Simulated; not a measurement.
Results of a calculation; reference values are marked as such.
The radon ion Rn6+, configuration [Hg] (the NIST ground configuration). Code: a radial shooting solver on a logarithmic mesh with Libxc functionals. Model: scalar-relativistic Kohn-Sham, PBE, spin-unpolarised, spherical densities, finite nucleus; Fermi nuclear charge, rms radius 5.6915 fm. Some entries of the table are withheld. Estimate them.

orbital,occ.,eigenvalue (hartree),<r^2> (bohr^2),<1/r> (bohr^-1)
1s,2,-3624.362,0.0003153,109.2
2s,2,-662.2021,0.004753,25.70
2p,6,-562.1704,0.004119,(1)
3s,2,-164.3856,0.03048,9.516
3p,6,-136.0836,0.03196,8.506
3d,10,-108.9012,0.02651,7.949
4s,2,-41.17177,0.1435,4.123
4p,6,-31.89954,0.1653,3.680
4d,10,(2),0.1831,3.318
4f,14,-10.56821,0.1959,2.953
5s,2,-9.98177,(3),1.793
5p,6,-7.26747,0.8452,1.548
5d,10,-4.24262,1.264,1.242
6s,2,-3.12866,3.139,0.7757
6p,0,-2.43501,4.298,0.6547
5f,0,-1.72732,(4),0.7241
6d,0,-1.66029,7.042,0.5108
7s,0,-1.51532,10.91,(5)

Answer. 
(1) 2p <1/r> (bohr^-1): 22.18
(2) 4d eigenvalue (hartree): -21.69247
(3) 5s <r^2> (bohr^2): 0.6594
(4) 5f <r^2> (bohr^2): 3.572
(5) 7s <1/r> (bohr^-1): 0.4179

Time and hardware: the run behind this took 4.6 s (wall time) on one thread (processor not recorded).
